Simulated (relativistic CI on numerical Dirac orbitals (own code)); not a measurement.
Computed by Dirac-Coulomb-Breit CI, KLI orbitals optimised for each configuration, model QED, unscaled Slater integrals (own radial code, finite nucleus).

Configuration list (outside the closed core [Ar] 3d10): 4s2 4p6 4d4, 4s2 4p6 4d3 4f, 4s2 4p5 4d5, 4s2 4p5 4d4 4f, 4s 4p6 4d5, 4s 4p6 4d4 4f, 4s2 4p6 4d3 5s, 4s2 4p6 4d2 4f 5s, 4s2 4p6 4d3 5p, 4s2 4p6 4d3 5d, 4s2 4p5 4d4 5s, 4p6 4d5 4f, 4s2 4p6 4d3 5f, 4s 4p6 4d3 4f 5s, 4s2 4p6 4d2 5s 5p, 4s2 4p6 4d3 6s, 4s2 4p6 4d3 6p, 4p6 4d5 5p, 4p6 4d6, 4p5 4d7, 4p5 4d6 4f, 4s2 4p6 4d2 5s2, 4s2 4p6 4d 4f 5s2, 4s2 4p5 4d2 4f 5s2, 4s 4p6 4d2 4f 5s2. Double excitations out of closed p, d and f shells are left out; levels of such configurations are missing from the list, as are those of other unlisted configurations, and high levels can miss mixing partners. These lack a partner that the ground configuration has and come out too high: 4s2 4p5 4d4 5s.

At this charge energies of transitions that change n are usually good to better than 1 %, and those within a shell (Δn = 0) to a few per cent.

Outline of the computed level scheme of Ra XLIX. Lowest level of each configuration: 4s2 4p6 4d4 3P_0 at 0.000 eV; 4s2 4p5 4d5 5D°_4 at 260.518 eV; 4s2 4p6 4d3 4f 3H°_4 at 298.056 eV.

Some strong electric-dipole decays among the lowest 45 levels: 4s2 4p5 4d5 3D°_1 → 4s2 4p6 4d4 3P_0 (2.8e+11 s⁻¹); 4s2 4p5 4d5 5P°_2 → 4s2 4p6 4d4 5D_1 (2.3e+10 s⁻¹); 4s2 4p5 4d5 3D°_1 → 4s2 4p6 4d4 5D_2 (1.3e+10 s⁻¹); 4s2 4p5 4d5 5P°_3 → 4s2 4p6 4d4 5D_2 (8.2e+09 s⁻¹); 4s2 4p5 4d5 3P°_2 → 4s2 4p6 4d4 3F_3 (7.6e+09 s⁻¹); 4s2 4p5 4d5 5D°_4 → 4s2 4p6 4d4 3F_4 (7.1e+09 s⁻¹); 4s2 4p5 4d5 5D°_4 → 4s2 4p6 4d4 3F_3 (3.6e+09 s⁻¹).

LS names give the leading component of a level, which can be under half, so a name can repeat, a term be missing and a line seem to break the LS rules.

The run behind this needed 7.7 s of wall time on one thread of Intel Xeon 6975P-C (Granite Rapids). The host was shared, so the time is rough.
